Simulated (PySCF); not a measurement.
**Electric field gradients and quadrupole coupling constants**

Compound: C2H9FN2Si2.
Cartesian coordinates in Å at the GFN2-xTB level; atoms count from 1:
```xyz
16
C2H9FN2Si2 angstrom
C      3.4678    0.3441    0.2861
N      2.2738    0.6812    0.1754
Si     0.7823    0.1769    0.8659
F      0.0919    1.5977    1.2143
C     -0.1989   -0.6781   -0.4978
Si    -2.0737   -0.7525   -0.1336
N     -2.8223    0.7547    0.2275
H      4.2153    0.8148   -0.3484
H      3.8438   -0.4029    0.9917
H      0.7767   -0.5164    2.1482
H     -0.0357   -0.1435   -1.4342
H      0.1854   -1.6847   -0.6535
H     -2.2917   -1.5918    1.0470
H     -2.7656   -1.2592   -1.3219
H     -2.9859    1.4003   -0.5289
H     -2.4709    1.2684    1.0208
```

Field gradients from the PBE0/pcSseg-1 density (PySCF, non-relativistic), principal values in atomic units, ordered |Vxx| ≤ |Vyy| ≤ |Vzz|:

```csv
atom,Vxx,Vyy,Vzz
N2,0.1043,0.9217,-1.0260
N7,0.3145,0.5987,-0.9132
```

Task: Find the asymmetry η = (Vxx − Vyy)/Vzz and the couplings χ = eQV/h (234.96 MHz × Q in barn × V in au), with Q(14N) = 0.02044 b.

Result: 
| atom | environment | nucleus | η | χzz (MHz) | χxx (MHz) | χyy (MHz) |
| --- | --- | --- | --- | --- | --- | --- |
| N2 | C=N nitrogen | 14N | 0.80 | -4.928 | 0.501 | 4.427 |
| N7 | silicon-bound nitrogen | 14N | 0.31 | -4.386 | 1.510 | 2.875 |

The tensor is traceless: Vxx + Vyy + Vzz = 0.

Task: What is Vzz at N7 in SI units (1 au = 9.71736 × 10²¹ V/m²)?

Result: -0.9132 au = -8.874 × 10²¹ V/m².

Task: And the gradient at the other heavy atoms, for which no coupling is worked out here?

Result: 
```tsv
atom	environment	Vzz (au)	η
C1	C=N carbon	0.480	0.12
Si3	fluorine-bound silicon	0.602	0.60
F4	silicon-bound fluorine	1.264	0.09
C5	sp3 carbon bound to silicon	-0.072	0.73
Si6	SiH2 silicon	-0.211	0.39
```

Task: What couplings would deuterons (Q(2H) = 0.00286 b) have in place of the hydrogens, at this geometry?

Result: 
```tsv
atom	bonded to	bond length (Å)	Vzz (au)	η	χzz (kHz)
H8	C1	1.088	0.3072	0.01	206
H9	C1	1.094	0.2946	0.03	198
H10	Si3	1.458	0.1618	0.01	109
H11	C5	1.091	0.3192	0.02	214
H12	C5	1.089	0.3257	0.02	219
H13	Si6	1.465	0.1606	0.02	108
H14	Si6	1.465	0.1605	0.03	108
H15	N7	1.008	0.4283	0.16	288
H16	N7	1.008	0.4214	0.17	283
```

The structure is a single GFN2-xTB conformer in the gas phase; no vibrational or solvent corrections. GFN2-xTB bond lengths can be off by several hundredths of an ångström, more for odd bonds, and the gradients follow them. With a basis this small, the couplings can be 20 % off.

The PBE0/pcSseg-1 NMR shielding run behind this (16 atoms in its input) took 59 s of wall time on one thread of Arm Neoverse N1, with a peak memory of 0.81 GiB. The host was shared with other jobs, which can slow a run.
